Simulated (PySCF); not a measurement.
Computed structure and properties of Eu(Cp)(SH)2

System: Eu(Cp)(SH)2 (singlet in the valence; each metal's 4f electrons, 6 of them, lie in its core potential, out of spins and levels); start: template (C1). Method: PySCF 2.14.0, RKS PBE0, Eu lcecp-1-SVP with ECP52, C def2-SVP, H def2-SVP, S def2-SVP; non-relativistic Hamiltonian with scalar-relativistic core potentials where named; density fitting; no spin-orbit coupling.

Input of the relaxation:

```python
mol = gto.M(atom='''
Eu    -0.00000     0.00000    -0.10354
C      0.60500     1.04790     2.20336
C     -0.80960     0.89920     2.20336
C     -1.10540    -0.49220     2.20336
C      0.12650    -1.20340     2.20336
C      1.18360    -0.25160     2.20336
H      1.15000     1.99190     2.25336
H     -1.53900     1.70920     2.25336
H     -2.10120    -0.93550     2.25336
H      0.24040    -2.28740     2.25336
H      2.24970    -0.47820     2.25336
S      2.04380     0.00000    -1.92964
H      2.28990    -1.30000    -2.14954
S     -2.04380     0.00000    -1.92964
H     -2.28990     1.30000    -2.14954''',
    basis={'Eu': 'lcecp-1-SVP', 'C': 'def2-SVP', 'H': 'def2-SVP', 'S': 'def2-SVP'},
    ecp={'Eu': 'lcecp-1-SVP'},
    charge=0, spin=0)
mf = dft.RKS(mol, xc='PBE0')
mf.grids.atom_grid = (50, 194)  # f atoms: unpruned, at least (60, 302)
mf = mf.density_fit()  # fitting sets: Eu AutoAux, C def2-universal-JKFIT, H def2-universal-JKFIT, S def2-universal-JKFIT
mf.conv_tol = 1e-08; mf.max_cycle = 55
mf.kernel(dm0)  # dm0: converged density of the start geometry
# quasi-Newton relaxation in Cartesian coordinates to a largest gradient under 0.00045 Eh/bohr, steps kept in the point group
```

Run from Python with OMP_NUM_THREADS=4; the lines above give its settings. Where DIIS fails, smearing, a level shift and second-order steps follow.
It took 4.8 min on 4 threads of Arm Neoverse V2, on a shared host, from the converged density of the start.

Course of the relaxation:

```
step  energy above end (eV)  largest force component within the symmetry (eV/Å)
   0                 0.6526                                               2.867
   1                 0.5267                                               2.095
   2                 0.3765                                               0.475
   3                 0.3352                                               0.344
   4                 0.2994                                               0.393
   5                 0.2790                                               0.431
   6                 0.2674                                               0.271
   7                 0.2526                                               0.366
  23                 0.0008                                               0.069
  24                 0.0006                                               0.062
  25                 0.0003                                               0.041
  26                 0.0002                                               0.019
  27                 0.0001                                               0.016
  28                 0.0000                                               0.014
```
(The steps between are left out.)

Relaxed geometry (C1):

```xyz
15

Eu   -0.0576   -0.0179   -0.1667
C     0.8202    0.8898    2.2123
C    -0.5917    1.0423    2.2334
C    -1.1741   -0.2490    2.2601
C    -0.1233   -1.1990    2.2317
C     1.1096   -0.4941    2.2116
H     1.5549    1.6960    2.2100
H    -1.1353    1.9882    2.2711
H    -2.2411   -0.4717    2.2987
H    -0.2419   -2.2836    2.2682
H     2.1056   -0.9386    2.2076
S     2.2559    0.4030   -1.3618
H     1.7334    0.3471   -2.6117
S    -2.2979   -0.4431   -1.5153
H    -1.7169   -0.2693   -2.7277
```

```tsv
contact	Å
Eu1–C5 (Cp)	2.674
Eu1–S12 (SH)	2.638
Eu1–S14 (SH)	2.649
```

On the finer grid (75, 302):

```yaml
HOMO: -6.94 eV
LUMO: -2.03 eV
Dipole_about_the_centre_of_mass: 1.34 D
Set_of_Mulliken_populations_of_Eu1_outside_the_core_potential: s 2.32, p 6.35, d 1.44, f 0.05
D3_BJ_dispersion_energy_not_in_the_energies: -0.426 eV
```

| atom | Mulliken (e) | Löwdin (e) | spin (e) |
| --- | --- | --- | --- |
| Eu1 | 0.84 | 0.06 | 0.00 |
| C2 | -0.09 | -0.06 | 0.00 |
| C3 | -0.14 | -0.07 | 0.00 |
| C4 | -0.08 | -0.05 | 0.00 |
| C5 | -0.15 | -0.07 | 0.00 |
| C6 | -0.09 | -0.06 | 0.00 |
| H7 | 0.07 | 0.06 | 0.00 |
| H8 | 0.07 | 0.06 | 0.00 |
| H9 | 0.07 | 0.06 | 0.00 |
| H10 | 0.07 | 0.06 | 0.00 |
| H11 | 0.07 | 0.06 | 0.00 |
| S12 | -0.41 | -0.03 | 0.00 |
| H13 | 0.10 | 0.01 | 0.00 |
| S14 | -0.42 | -0.05 | 0.00 |
| H15 | 0.10 | 0.01 | 0.00 |

The 4f levels lie in the core potential and are missing. Their spin isn't counted.

No frequency check is given here.

Taking off one Cp (charge -1, singlet; the rest: singlet) in vacuum, both parts rigid, costs 9.23 eV; the small basis without counterpoise inflates it. Most of it is the attraction of opposite charges; other ways to part are cheaper, and one spin state was tried for the rest.

Rigid scan of Cp along the line from its metal, all other atoms held (where the atom bridges, its other bond changes as well):

```
distance to the ring centre (Å)  energy (eV)
                           2.11        0.779
                           2.21        0.307
                           2.31        0.068
                           2.41        0.000
                           2.51        0.055
                           2.61        0.198
                           2.81        0.642
                           3.11        1.468
                           3.51        2.545
                           4.01        3.641
```

Taking off one SH (charge -1, singlet; the rest: singlet) in vacuum, both parts rigid, costs 8.38 eV; the small basis without counterpoise inflates it. Most of it is the attraction of opposite charges; other ways to part are cheaper, and one spin state was tried for the rest.

Rigid scan of SH along the line from its metal, all other atoms held (where the atom bridges, its other bond changes as well):

```csv
distance to S12 (Å),energy (eV)
2.34,0.584
2.44,0.230
2.54,0.052
2.64,0.000
2.74,0.039
2.84,0.142
3.04,0.464
3.34,1.066
3.74,1.866
4.24,2.713
```

One start shape was tried, so this needn't be the lowest isomer.

An lcecp potential fixes the number of 4f electrons, so in runs with it no electron can move into or out of that shell.
